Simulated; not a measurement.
Values are calculated unless marked as measured or tabulated.
Question: The dubnium ion Db5+, configuration [Rn] 5f14 (the NIST ground configuration). Code: a radial shooting solver on a logarithmic mesh with Libxc functionals. Model: Dirac Kohn-Sham, relativistic LDA (MacDonald-Vosko exchange, VWN5 correlation), spin-unpolarised, spherical densities, finite nucleus; Fermi nuclear charge, rms radius 5.96 fm (estimated from 0.836 A^(1/3) + 0.57 fm). Some entries of the table are withheld. Estimate them.

orbital  occ.  eigenvalue (eV)  <r> (bohr)  <1/r> (bohr^-1)
1s1/2       2        -159741.0     0.01113            158.0
2s1/2       2        -31534.26     0.04574              (1)
2p1/2       2        -30616.22         (2)            41.53
2p3/2       4        -23184.04         (3)            26.51
3s1/2       2        -8331.710      0.1200            14.77
3p1/2       2        -7897.336      0.1116            14.72
3p3/2       4        -6124.089      0.1332            10.71
3d3/2       4        -5447.295      0.1139            10.62
3d5/2       6        -5118.277      0.1199            9.942
4s1/2       2        -2322.410      0.2580            6.330
4p1/2       2        -2115.647      0.2541            6.233
4p3/2       4        -1623.143      0.2945            4.857
4d3/2       4        -1299.411      0.2867            4.694
4d5/2       6        -1214.201      0.2979            4.451
4f5/2       6        -785.3883         (4)            4.230
4f7/2       8        -760.9354         (5)            4.139
5s1/2       2        -597.2111      0.5175            2.907
5p1/2       2        -508.5251      0.5296            2.798
5p3/2       4        -374.4769      0.6130            2.261
5d3/2       4        -245.1050      0.6603              (6)
5d5/2       6        -225.4448      0.6877              (7)
6s1/2       2        -135.9002       1.110            1.232
6p1/2       2        -107.3672       1.206              (8)
6p3/2       4         -83.7613       1.433              (9)
5f5/2       6         -78.5751      0.8771            1.497
5f7/2       8         -75.1872      0.9007            1.456

Answer: 
(1) 2s1/2 <1/r> (bohr^-1): 41.37
(2) 2p1/2 <r> (bohr): 0.03617
(3) 2p3/2 <r> (bohr): 0.04826
(4) 4f5/2 <r> (bohr): 0.2783
(5) 4f7/2 <r> (bohr): 0.2836
(6) 5d3/2 <1/r> (bohr^-1): 2.049
(7) 5d5/2 <1/r> (bohr^-1): 1.948
(8) 6p1/2 <1/r> (bohr^-1): 1.118
(9) 6p3/2 <1/r> (bohr^-1): 0.9033

Time and hardware: the run behind this took 0.16 s (wall time) on one thread (processor not recorded).
